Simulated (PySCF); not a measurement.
Ground-state electric properties of a mixed set of molecules.

All values: CAM-B3LYP/def2-SVPD (PySCF) at PBE0-D3(BJ)/def2-SVP geometries, gas phase, one conformer each. Core orbitals are frozen in the response; Δα² is half the sum of the squared differences of the principal polarisabilities. The calculation is non-relativistic, for germanium too.

Problem. Rank by mean static polarisability, lowest first.
A. `C=CCOC(=O)OCC=C`
B. `C1(CC(C1)NC=O)=C`
C. `CCCCCCO`
D. `[H]B([H])C#N`
E. `C[S][GeH]1[O]CC[O]1`
F. `CCC1=C(Cl)SC(=S)S1`

Solution. D (4.53 Å³), C (12.00 Å³), B (12.42 Å³), E (13.31 Å³), A (14.35 Å³), F (20.48 Å³).

Problem. Rank by dipole moment, highest first.
A. `[CH2:1]=[CH:2][CH2:3][O:4][C:5](=[O:6])[O:7][CH2:8][CH:9]=[CH2:10]` with C1–C2–C3–O4 130°, C2–C3–O4–C5 170°, C3–O4–C5–O6 0°, O4–C5–O7–C8 -175°, C5–O7–C8–C9 84° (diallyl carbonate)
B. `[CH3:1][C:2]#[C:3][CH2:4][NH:5][C:6]([CH3:7])=[O:8]` with C3–C4–N5–C6 -122°, C4–N5–C6–C7 176°
C. `[CH3:1][CH2:2][C@@H:3]([CH3:4])[NH2:5]` with C1–C2–C3–C4 62°, C2–C3–N5–H 178° and 61°
D. `[CH2:1]=[C:2]1[CH2:3][CH:4]([NH:5][CH:6]=[O:7])[CH2:8]1` with C3–C4–N5–C6 129°, C4–N5–C6–O7 0°, C1–C2–C3–C4 158°, C2–C3–C4–N5 139°, C3–C4–C8–C2 -15°, C1–C2–C8–C4 -158°
E. `[CH3:1][CH2:2][CH2:3][CH2:4][CH2:5][CH2:6][OH:7]` with C1–C2–C3–C4 180°, C2–C3–C4–C5 180°, C3–C4–C5–C6 180°, C4–C5–C6–O7 -177°, C5–C6–O7–H -59°
F. BH2(CN), `[H]B([H])C#N`

Solution. B (4.02 D), D (3.78 D), F (2.83 D), E (1.86 D), C (1.26 D), A (0.39 D).

Problem. Rank by polarisability anisotropy Δα, highest first.
A. `[H]B([H])C#N` (BH2(CN))
B. `[CH3:1][CH2:2][c:3]1[s:4][c:5](=[S:6])[s:7][c:8]1[Cl:9]` with C1–C2–C3–S4 -80°
C. `[CH3:1][C:2]#[C:3][CH2:4][NH:5][C:6]([CH3:7])=[O:8]` with C3–C4–N5–C6 -122°, C4–N5–C6–C7 176°
D. `[CH3:1][S:2][GeH:3]1[O:4][CH2:5][CH2:6][O:7]1` with C1–S2–Ge3–O4 -40°, S2–Ge3–O4–C5 131°, Ge3–O4–C5–C6 -29°, O4–C5–C6–O7 39°, C5–C6–O7–Ge3 -30°
E. `CN(C)c1ccoc1`
F. `[CH3:1][CH2:2][CH2:3][CH2:4][CH2:5][CH2:6][OH:7]` with C1–C2–C3–C4 180°, C2–C3–C4–C5 180°, C3–C4–C5–C6 180°, C4–C5–C6–O7 -177°, C5–C6–O7–H -59°

Solution. B (13.41 Å³), C (6.50 Å³), E (5.40 Å³), D (3.90 Å³), F (3.57 Å³), A (2.89 Å³).

All values together:

```json
{"SMILES": "CCCCCCO", "formula": "C6H14O", "μ (D)": "1.86", "HOMO (eV)": "-9.31", "LUMO (eV)": "1.27", "α (Å³)": "12.00", "Δα (Å³)": "3.57", "electrons": "58", "α per electron (Å³)": "0.207", "ΔSCF removal energy (eV)": "10.27"}
{"SMILES": "CN(C)c1ccoc1", "formula": "C6H9NO", "μ (D)": "1.75", "HOMO (eV)": "-6.80", "LUMO (eV)": "1.27", "α (Å³)": "12.14", "Δα (Å³)": "5.40", "electrons": "60", "α per electron (Å³)": "0.202", "ΔSCF removal energy (eV)": "7.45"}
{"SMILES": "C=C1CC(NC=O)C1", "formula": "C6H9NO", "μ (D)": "3.78", "HOMO (eV)": "-8.70", "LUMO (eV)": "0.88", "α (Å³)": "12.42", "Δα (Å³)": "6.29", "electrons": "60", "α per electron (Å³)": "0.207", "ΔSCF removal energy (eV)": "–"}
{"SMILES": "[H]B([H])C#N", "formula": "CH2BN", "μ (D)": "2.83", "HOMO (eV)": "-11.18", "LUMO (eV)": "-2.26", "α (Å³)": "4.53", "Δα (Å³)": "2.89", "electrons": "20", "α per electron (Å³)": "0.227", "ΔSCF removal energy (eV)": "–"}
{"SMILES": "CCc1sc(=S)sc1Cl", "formula": "C5H5ClS3", "μ (D)": "4.26", "HOMO (eV)": "-7.60", "LUMO (eV)": "-1.16", "α (Å³)": "20.48", "Δα (Å³)": "13.41", "electrons": "100", "α per electron (Å³)": "0.205", "ΔSCF removal energy (eV)": "–"}
{"SMILES": "CC#CCNC(C)=O", "formula": "C6H9NO", "μ (D)": "4.02", "HOMO (eV)": "-8.57", "LUMO (eV)": "1.02", "α (Å³)": "12.58", "Δα (Å³)": "6.50", "electrons": "60", "α per electron (Å³)": "0.210", "ΔSCF removal energy (eV)": "–"}
{"SMILES": "C=CCOC(=O)OCC=C", "formula": "C7H10O3", "μ (D)": "0.39", "HOMO (eV)": "-9.23", "LUMO (eV)": "0.84", "α (Å³)": "14.35", "Δα (Å³)": "5.74", "electrons": "76", "α per electron (Å³)": "0.189", "ΔSCF removal energy (eV)": "9.96"}
{"SMILES": "C[S][GeH]1[O]CC[O]1", "formula": "C3H8GeO2S", "μ (D)": "1.60", "HOMO (eV)": "-8.58", "LUMO (eV)": "0.68", "α (Å³)": "13.31", "Δα (Å³)": "3.90", "electrons": "90", "α per electron (Å³)": "0.148", "ΔSCF removal energy (eV)": "–"}
{"SMILES": "CC[C@@H](C)N", "formula": "C4H11N", "μ (D)": "1.26", "HOMO (eV)": "-8.35", "LUMO (eV)": "1.41", "α (Å³)": "8.98", "Δα (Å³)": "1.44", "electrons": "42", "α per electron (Å³)": "0.214", "ΔSCF removal energy (eV)": "9.35"}
```

Conformers: `[CH3:1][CH2:2][CH2:3][CH2:4][CH2:5][CH2:6][OH:7]` with C1–C2–C3–C4 180°, C2–C3–C4–C5 180°, C3–C4–C5–C6 180°, C4–C5–C6–O7 -177°, C5–C6–O7–H -59°; `[CH2:1]=[C:2]1[CH2:3][CH:4]([NH:5][CH:6]=[O:7])[CH2:8]1` with C3–C4–N5–C6 129°, C4–N5–C6–O7 0°, C1–C2–C3–C4 158°, C2–C3–C4–N5 139°, C3–C4–C8–C2 -15°, C1–C2–C8–C4 -158°; `[CH3:1][CH2:2][c:3]1[s:4][c:5](=[S:6])[s:7][c:8]1[Cl:9]` with C1–C2–C3–S4 -80°; `[CH3:1][C:2]#[C:3][CH2:4][NH:5][C:6]([CH3:7])=[O:8]` with C3–C4–N5–C6 -122°, C4–N5–C6–C7 176°; `[CH2:1]=[CH:2][CH2:3][O:4][C:5](=[O:6])[O:7][CH2:8][CH:9]=[CH2:10]` with C1–C2–C3–O4 130°, C2–C3–O4–C5 170°, C3–O4–C5–O6 0°, O4–C5–O7–C8 -175°, C5–O7–C8–C9 84°; `[CH3:1][S:2][GeH:3]1[O:4][CH2:5][CH2:6][O:7]1` with C1–S2–Ge3–O4 -40°, S2–Ge3–O4–C5 131°, Ge3–O4–C5–C6 -29°, O4–C5–C6–O7 39°, C5–C6–O7–Ge3 -30°; `[CH3:1][CH2:2][C@@H:3]([CH3:4])[NH2:5]` with C1–C2–C3–C4 62°, C2–C3–N5–H 178° and 61°.

A dash marks a removal energy that wasn't run or isn't settled.

Problem. How closely does the mean polarisability follow the number of electrons in this set?

Solution. The correlation coefficient is 0.94; α per electron runs from 0.148 to 0.227 Å³.

Time and hardware: 9 timed runs behind this (TDDFT CAM-B3LYP/def2-SVPD; inputs of 5 to 21 atoms) took 2.8 s to 7.9 min of wall time each (median 99 s), on one thread (processor not recorded).
